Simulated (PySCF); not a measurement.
Lowest empty level (eV) of eight silicon and germanium compounds: PBE beside CAM-B3LYP, computed with PySCF for isolated molecules in the bases named; differences from unrounded values. The eight are the first of their class met in an unordered collection, after screening for sound electronic states; none was chosen by its value. Each molecule has one DFT geometry for both levels.

```csv
molecule,basis,CAM-B3LYP
"C3H6OSi2, SMILES [SiH2]1[Si@H](C=C1)C=O",def2-TZVP,-0.59
"CH8FNSi2, SMILES C[SiH2][Si@@H](N)F",def2-TZVP,0.95
"ClF2H3SSi2, SMILES F[SiH](F)S[SiH2]Cl",def2-TZVP,0.47
"C2H4ClNSi, SMILES C(C#N)[SiH2]Cl",def2-TZVP,0.78
"C3H4ClNSi, SMILES Cl[Si@@H]1C=CN=C1",def2-TZVP,-1.30
"C₃H₉ClOSi, SMILES C([SiH2]Cl)CCO",def2-TZVP,1.17
"CH₈OSi₂, SMILES [SiH3]CO[SiH3]",def2-TZVP,1.01
"C3H6Cl2Si, SMILES C(=C\C)/[SiH](Cl)Cl",def2-TZVP,0.30
```

Problem. Estimate the PBE values and say how PBE differs from CAM-B3LYP over the set. (Estimate from the structure and the level; the computed values follow.)

Solution. 
```tsv
molecule	PBE	difference
C3H6OSi2, SMILES [SiH2]1[Si@H](C=C1)C=O	-2.83	-2.25
CH8FNSi2, SMILES C[SiH2][Si@@H](N)F	-0.85	-1.79
ClF2H3SSi2, SMILES F[SiH](F)S[SiH2]Cl	-1.48	-1.95
C2H4ClNSi, SMILES C(C#N)[SiH2]Cl	-1.15	-1.93
C3H4ClNSi, SMILES Cl[Si@@H]1C=CN=C1	-3.43	-2.13
C₃H₉ClOSi, SMILES C([SiH2]Cl)CCO	-0.67	-1.85
CH₈OSi₂, SMILES [SiH3]CO[SiH3]	-0.85	-1.86
C3H6Cl2Si, SMILES C(=C\C)/[SiH](Cl)Cl	-1.84	-2.14
```
PBE lies below CAM-B3LYP in 8 and above it in 0 of the eight; the mean signed difference is -1.99 and the largest -2.25 eV.
